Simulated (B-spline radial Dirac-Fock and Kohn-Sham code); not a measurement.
**What relativity does to the binding energies of Md²⁺**

System: Md²⁺, [Rn] 5f13.

Both columns are ΔSCF binding energies of the configuration average from a radial atomic solver: non-relativistic Hartree-Fock with a point nucleus, and Dirac-Fock with a finite nucleus and the Coulomb interaction alone, averaged over the two j levels with weights 2j+1.

```tsv
shell	Hartree-Fock (eV)	Dirac-Fock (eV)	shift (eV)	shift (%)
1s	122617.2	146569.5	+23952.37	+19.53
2s	21827.3	28567.8	+6740.45	+30.88
2p	21157.7	23507.2	+2349.56	+11.11
3s	5734.1	7499.1	+1764.94	+30.78
3p	5400.8	6086.2	+685.40	+12.69
3d	4784.3	4757.4	-26.85	-0.56
4s	1555.4	2058.2	+502.80	+32.33
4p	1395.1	1585.9	+190.85	+13.68
4d	1096.9	1088.9	-8.01	-0.73
5s	363.7	497.1	+133.39	+36.67
5p	296.5	342.3	+45.88	+15.48
5d	176.4	171.4	-5.07	-2.87
5f	33.41	23.99	-9.42	-28.20
6s	61.84	86.18	+24.34	+39.35
6p	41.22	47.17	+5.95	+14.42
```

Relativity binds 1s, 2s, 2p, 3s, 3p, 4s, 4p, 5s, 5p, 6s, 6p more strongly, among those listed most of all 6s in relative terms, and 3d, 4d, 5d, 5f more weakly, because the contracted s and p shells screen the nucleus better.

Values without a named source are computed, but for edge energies of neutral atoms, which are taken from tables.
